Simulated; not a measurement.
All-electron atom: Tc III in [Kr] 4d5. All-electron calculation, Dirac Kohn-Sham, PBEsol, spin-unpolarised, spherical densities, point nucleus; open shells fill j = l - 1/2 first. Program: a radial shooting solver on a logarithmic mesh with Libxc functionals.

Radial electron density D(r) = 4 pi r^2 rho(r):

r (bohr)  D(r) (e/bohr)
0.003012          6.192
0.003923          9.453
0.005149          14.26
0.006758          20.82
0.0088            28.86
0.01155           38.26
0.01516           47.28
0.01974           53.39
0.02591           54.78
0.03401           51.20
0.04429           47.01
0.05813           48.60
0.07631           58.34
0.09936           67.12
0.1304            62.99
0.1712            48.47
0.2229            43.08
0.2926            50.50
0.381             49.06
0.5001            30.36
0.6564            14.75
0.8547            12.50
1.122             12.16
1.473             7.738
1.917             3.388
2.517             1.075
3.304            0.2462
4.302           0.03620
5.646          0.002305

D(r) has 4 maxima, at r = 0.0241, 0.107, 0.330, 0.971 bohr, and minima at 0.0484, 0.212, 0.795 bohr, inside which lie 2.05, 11.11, 29.22 electrons.

Timing: the run behind this took 0.11 s of wall time on one thread (processor not recorded).
